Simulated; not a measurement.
`N[SiH2]CS[SiH3]`. Total charge 0; spin multiplicity 1.

```tsv
atom	x (Å)	y (Å)	z (Å)
N1	-0.2867	-1.7849	1.7688
Si2	-0.7576	-0.1357	1.7854
C3	-0.5202	0.5406	0.0477
S4	1.2500	0.4353	-0.3782
Si5	1.1163	0.7428	-2.4772
H6	-0.5546	-2.3950	2.5235
H7	0.6241	-2.0279	1.4107
H8	0.0039	0.7547	2.7105
H9	-2.1938	-0.0780	2.1685
H10	-1.1083	-0.0656	-0.6463
H11	-0.8555	1.5785	-0.0164
H12	2.4972	0.6582	-3.0143
H13	0.2562	-0.2980	-3.1011
H14	0.5291	2.0749	-2.7818
```

**Question.** Give the diagnostics of a CCSD(T)/def2-TZVPP run (frozen core). (Estimate.)

**Answer.** The calculation gave: T1 = 0.0107, largest single amplitude 0.013, largest double 0.016, (T) share of the correlation energy 3.9 %, 9 CCSD cycles. The RHF solution is stable towards an unrestricted one. T1 lies under the customary mark of 0.02 for closed shells.
